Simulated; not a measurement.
Someone proposes this structure and relaxes it. Sn(OH)3 (intended: SMILES [OH][Sn]([OH])[OH]), reference geometry (rough xTB geometry).

```xyz
7

Sn     0.3171     0.6110     0.4267
O      1.5950    -0.0821    -1.0885
H      2.1699    -0.8099    -0.8498
O     -0.1333    -1.0539     1.6190
H     -1.0572    -1.1338     1.8627
O     -1.4831     1.0994    -0.5278
H     -1.4083     1.3693    -1.4423
```
Charge 0, spin multiplicity 2.

The numbers are results of B3LYP (VWN5)-D3(BJ)/def2-TZVP with def2 ECPs, unrestricted, not measurements.

After 10 energy evaluations the energy has fallen by 6.38 kcal/mol and the intended bonds are there. The end point (C3): minimum.

Final geometry:
```xyz
7

Sn     0.2810     0.5629     0.3922
O      1.4937    -0.0653    -1.0595
H      2.0864    -0.7714    -0.7711
O     -0.1050    -1.0494     1.4985
H     -1.0051    -1.0544     1.8492
O     -1.4386     1.0142    -0.5088
H     -1.3124     1.3633    -1.4005
```

At the end point <S²> = 0.76. Spin–orbit coupling is left out, which matters for heavy atoms. Bonds are judged by distance (1.2 times the sum of covalent radii, 1.32 for bridging hydrogen, 1.5 where pieces are held stiffly; atoms across a flat four-ring of two O, N, S or halogen bridges, and doubly bridged s-block atoms, are not joined).
